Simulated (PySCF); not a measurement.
Mean polarisability (bohr³) of eight silicon and germanium compounds: PBE beside PBE0, computed with PySCF for isolated molecules in the bases named; differences from unrounded values. The eight are the first of their class met in an unordered collection, after screening for sound electronic states; none was chosen by its value. Each molecule has one DFT geometry for both levels.

| molecule | basis | PBE0 | PBE | difference |
|---|---|---|---|---|
| CH8FNSi2, SMILES [Si@@H](F)(C)N[SiH3] | def2-TZVP | 68.7 | 71.7 | 2.9 |
| dimethyl(silyl)silane (C2H10Si2), SMILES C[SiH](C)[SiH3] | def2-TZVP | 83.3 | 86.1 | 2.8 |
| C2H7FSi2, SMILES C(=C\[SiH3])/[SiH2]F | def2-TZVP | 77.9 | 81.0 | 3.1 |
| C2H8O2Si, SMILES CO[SiH2]CO | def2-TZVP | 58.8 | 61.5 | 2.7 |
| C₃H₁₀FNSi, SMILES CN(C)C[SiH2]F | def2-TZVP | 71.9 | 75.3 | 3.4 |
| CH₄O₄Si, SMILES O[SiH](O)C(O)=O | def2-TZVP | 48.2 | 51.2 | 3.0 |
| C₂H₈O₂Si₂, SMILES [SiH2](O)[Si@@H](O)C=C | def2-TZVP | 84.7 | 88.4 | 3.7 |
| C3H5ClSi, SMILES Cl[SiH2]C=C=C | def2-TZVP | 76.0 | 78.2 | 2.2 |

PBE lies below PBE0 in 0 and above it in 8 of the eight; the mean signed difference is 3.0 and the largest 3.7 bohr³.
